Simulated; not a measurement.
Relaxation path of F2H4OSi2 (intended: SMILES O[Si@@H](F)[SiH2]F) (every atom displaced at random, sigma 0.45 A). Level of theory: B3LYP (VWN5)/def2-TZVP, restricted as run.

```xyz
9

O     -1.3279     0.6087    -1.5868
Si    -1.0370     0.2852     0.9813
F     -1.5430    -1.7478    -0.3218
Si     0.8868    -0.8893    -0.3254
F      1.6214     1.4208     0.0695
H     -1.0958     1.4822    -0.5518
H     -1.3193    -0.2290     1.7395
H      1.6495    -0.6253     1.2946
H      2.1654    -0.3055    -1.2990
```
Charge 0, spin multiplicity 1.

Energy above the end point at the optimiser's evaluations (trial steps that it rejected included):

```json
[
 {"evaluation": "1", "kcal/mol": "519.96"},
 {"evaluation": "3", "kcal/mol": "203.04"},
 {"evaluation": "5", "kcal/mol": "60.06"},
 {"evaluation": "7", "kcal/mol": "7.46"},
 {"evaluation": "9", "kcal/mol": "1.66"},
 {"evaluation": "10", "kcal/mol": "1.93"},
 {"evaluation": "12", "kcal/mol": "1.13"},
 {"evaluation": "14", "kcal/mol": "0.91"},
 {"evaluation": "16", "kcal/mol": "0.48"},
 {"evaluation": "18", "kcal/mol": "0.34"},
 {"evaluation": "20", "kcal/mol": "0.27"},
 {"evaluation": "22", "kcal/mol": "0.39"},
 {"evaluation": "24", "kcal/mol": "0.19"},
 {"evaluation": "26", "kcal/mol": "0.20"},
 {"evaluation": "28", "kcal/mol": "0.12"},
 {"evaluation": "29", "kcal/mol": "0.08"},
 {"evaluation": "31", "kcal/mol": "0.02"},
 {"evaluation": "33", "kcal/mol": "0.00"},
 {"evaluation": "35", "kcal/mol": "0.00"},
 {"evaluation": "37", "kcal/mol": "0.00"}
]
```

Distances along the way (Å):

| evaluation | O1–Si2 | Si2–F3 | Si4–F5 |
|---|---|---|---|
| 1 | 2.60 | 2.47 | 2.46 |
| 8 | 1.64 | 1.61 | 1.62 |
| 15 | 1.65 | 1.61 | 1.62 |
| 22 | 1.64 | 1.61 | 1.62 |
| 29 | 1.64 | 1.61 | 1.62 |
| 37 | 1.64 | 1.61 | 1.61 |

Outcome: the intended bonds are there; minimum (C1). Another start of this set ends 0.22 kcal/mol lower at this level (same bonds; that end against this one: another conformation, H–O–Si–Si torsions 167° against 48°; C1).
